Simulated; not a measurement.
Species: Kr12+. Configuration: [Ar] 3d6.

Calculated with a radial shooting solver on a logarithmic mesh with Libxc functionals: Dirac Kohn-Sham, PW91, spin-unpolarised, spherical densities, point nucleus; open shells fill j = l - 1/2 first.

Energy parts (eV):
part                       energy
total                  -74274.159
kinetic                 76337.366
electron-nucleus      -171734.828
Hartree                 23481.375
exchange-correlation    -2358.072

Orbitals (lengths in bohr, moments of r in powers of bohr; r(90%) holds 90 % of the orbital's charge):
orbital  occ.  eigenvalue (eV)  r(90%)     <r^2>  <1/r>      <r>
1s1/2       2        -14483.16  0.0742  0.002318  36.77  0.04149
2s1/2       2        -2190.847   0.283   0.03949  8.241   0.1829
2p1/2       2        -2012.293   0.257   0.03026  8.207   0.1571
2p3/2       4        -1958.319   0.262   0.03167  7.922   0.1610
3s1/2       2        -556.9256   0.745    0.2924  2.858   0.5058
3p1/2       2        -493.6056   0.754    0.2910  2.767   0.5008
3p3/2       4        -484.5161   0.765    0.3006  2.701   0.5092
3d3/2       4        -376.1757   0.764    0.2773  2.529   0.4829
3d5/2       2        -374.5041   0.767    0.2801  2.513   0.4855

The highest occupied level is 3d5/2 at -374.50 eV. Summed over all electrons, <r^2> = 4.309 bohr^2, which gives a Langevin (diamagnetic) susceptibility term of -3.41 x 10^-6 cm^3/mol. The density falls to 0.001 e/bohr^3 at r = 1.53 bohr. For comparison, the ionisation energy in NIST's Atomic Spectra Database is 391 eV (theoretical). In exact Kohn-Sham theory the highest level is minus the ionisation energy, but local and semilocal functionals leave it too shallow, through self-interaction and a potential that decays too fast; potentials with the right tail come closer.

Beside tabulated values, note that spin-unpolarised runs miss the spin-polarisation part of the exchange energy of open shells.

The run behind this needed 0.08 s of wall time on one thread (processor not recorded).
